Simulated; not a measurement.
Input:

Input:
```yaml
crystal:
  periodic: [false, false, false]
  atoms:
    - {symbol: As, position_ang: [-0.00000000, -0.00000000, -1.10258261]}
    - {symbol: As, position_ang: [0.00000000, 0.00000000, 1.10258261]}
basis:
  gaussian:
    orbitals: cc-pVTZ
total_charge: -1
magnetization: {spin_polarized: true, initial_magnetization: 1}
correlation: {method: ccsd_t, electrons: outside_noble_gas}
```

Predict the final energy.

-4468.79607 Eh (CCSD(T)/cc-pVTZ). The basis has 86 functions.

The determinant is spin-contaminated: <S^2> is 1.33 against 0.75 for a pure state.
